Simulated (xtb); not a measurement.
The xtb input, for Br2 held in its triplet state (an excited state; the ground state is a singlet):
```
$ xtb mol.xyz --gfn 2 --uhf 2 --opt vtight --json

# file mol.xyz
2

Br     1.13737523    -0.00911919    -0.00466226
Br    -1.15172343    -0.02341447     0.04358935
```

Question: What does this run give for the dipole moment, total energy at the end of the optimisation?

Answer: 
```
Item                                              Value
-------------------------------------------  ----------
dipole moment                                    0.00 D
total energy at the end of the optimisation  -8.1143 Eh
```
